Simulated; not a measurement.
Input (SVWN5/def2-TZVPD):

Input:
```yaml
crystal:
  periodic: [false, false, false]
  atoms:
    - {symbol: Cs, position_ang: [-0.00000000, -0.00000000, -0.73608574]}
    - {symbol: Cl, position_ang: [0.00000000, 0.00000000, 2.38145385]}
basis:
  gaussian:
    orbitals: def2-TZVPD
hamiltonian:
  xc: {name: SVWN5}
total_charge: -1
magnetization: {spin_polarized: true, initial_magnetization: 1}
output: {forces: true}
```

Output:

```
Functional definition: SVWN5
integrals: 0.02 GiB planned
589 factors; their error is unknown
mean field: 0.20 GiB planned
mean field evaluation 1: about -12966.5294 eV, gradient 7.1e1 eV
mean field evaluation 2: about -12378.0915 eV, gradient 2.9e2 eV
mean field evaluation 4: about -13021.0385 eV, gradient 3.4e1 eV
mean field evaluation 8: about -13032.0275 eV, gradient 4.1e-1 eV
mean field evaluation 16: about -13032.0227 eV, gradient 2.2e-4 eV
mean field evaluation 32: about -13031.3479 eV, gradient 2.2e-2 eV
mean field -13032.02270929 eV, -478.9180011442 hartree, gradient 4.4e-5 eV, S^2 0.750133; 7 other end points of the search recorded, 0 dependent functions left out
the calculation of the forces begins
reference -13032.02274193 eV, -478.9180023437 hartree; 14, 13 occupied and 64, 65 virtual orbitals, 589 factors
Total energy: -13032.02274193 eV, -478.9180023437 hartree
Atom 0 at    -0.000000    -0.000000    -0.736086 Å, force     0.000000     0.000000     0.245561 eV/Å
Atom 1 at     0.000000     0.000000     2.381454 Å, force    -0.000000     0.000000    -0.245561 eV/Å
Dipole moment:    -0.000000     0.000000    -0.126559 e Å
```
